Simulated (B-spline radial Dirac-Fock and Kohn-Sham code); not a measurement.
**Bk²⁺: non-radiative channels of the 2p1/2 vacancy**

System: Bk²⁺, configuration [Rn] 5f9.

Method: independent-particle rates on relativistic LDA orbitals of the hole state (multipoles up to L = 3, Coulomb Auger matrix elements, transition energies from Dirac-Fock). Computed with an atomic code on a B-spline grid. Kinetic energies are configuration averages from the vacuum level; the two-hole energies are estimated from single-hole states.

```tsv
transition	kinetic energy (eV)	width (meV)	share (%)
L2-L3M4	415.2	1350	23.8
L2-L3M5	654.0	296	5.2
L2-L3N2	3288.7	262	4.6
L2-L3N3	3611.4	51.2	0.9
L2-L3N4	3903.9	272	4.8
L2-L3N5	3964.1	63.4	1.1
L2-L3O2	4562.4	60.9	1.1
L2-L3O4	4759.5	55.6	1.0
L2-M1M2	11563.3	155	2.7
L2-M2M2	11945.4	152	2.7
L2-M2M3	13126.6	358	6.3
L2-M2M4	13756.5	156	2.8
L2-M2M5	13971.9	221	3.9
L2-M3M4	14916.7	180	3.2
L2-M4M4	15534.7	125	2.2
L2-M4M5	15760.7	501	8.9
L2-M2N2	16587.0	66.9	1.2
L2-M2N3	16903.3	93.0	1.6
L2-M2N5	17255.0	56.6	1.0
L2-M3N2	17747.2	61.9	1.1
L2-M4N3	18695.5	43.5	0.8
L2-M4N4	18990.8	52.6	0.9
L2-M4N5	19046.9	117	2.1
L2-M5N4	19214.7	85.7	1.5
```

Coster-Kronig rates are the weakest part of this model and often come out 1.5 to 2.5 times too large. The listed channels hold 85 % of the non-radiative rate. Summed by principal shells, of 5.65 eV in all: LMM 34.1 %, LLM 29.0 %, LMN 15.3 %, LLN 12.4 %, LMO 3.3 %, LLO 2.7 %.
